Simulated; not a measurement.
Molecule: C2H3, charge 1, multiplicity 1. It need not be the lowest isomer of its formula. 
Geometry from a B3LYP-D3(BJ)/def2-TZVP optimisation:
SMILES: [CH][CH+].[H]
```xyz
5

C     -0.6093    -0.0715    -0.0082
C      0.6086    -0.0774     0.0055
H     -1.6878    -0.0752    -0.0204
H      1.6870    -0.0915     0.0174
H      0.0049     1.0601     0.0193
```
Charge +1, spin multiplicity 1.

Computed values are from the program. Cores are frozen in the correlated levels unless marked. Open shells are spin-unrestricted. No spin-orbit coupling. Non-relativistic. CBS marks a two-point X^-3 extrapolation of the correlation energy; Hartree-Fock from the larger set. [CCSD(T)-MP2]/basis is that difference in the basis named.

vertical ionisation energy (to the doublet): 20.73 eV at CCSD(T)/CBS(def2-TZVPPD,def2-QZVPPD)
vertical electron affinity (to the doublet; negative means unbound): 5.26 eV at RI-MP2/CBS(aug-cc-pVTZ,aug-cc-pVQZ)+[CCSD(T)-MP2]/aug-cc-pVTZ
vertical triplet-singlet gap: 6.42 eV at RI-MP2/CBS(aug-cc-pVTZ,aug-cc-pVQZ)+[CCSD(T)-MP2]/aug-cc-pVTZ
total energy: -77.4730 Eh at CCSD(T)/CBS(def2-TZVPPD,def2-QZVPPD)
T1 diagnostic: 0.012 at CCSD/def2-QZVPPD
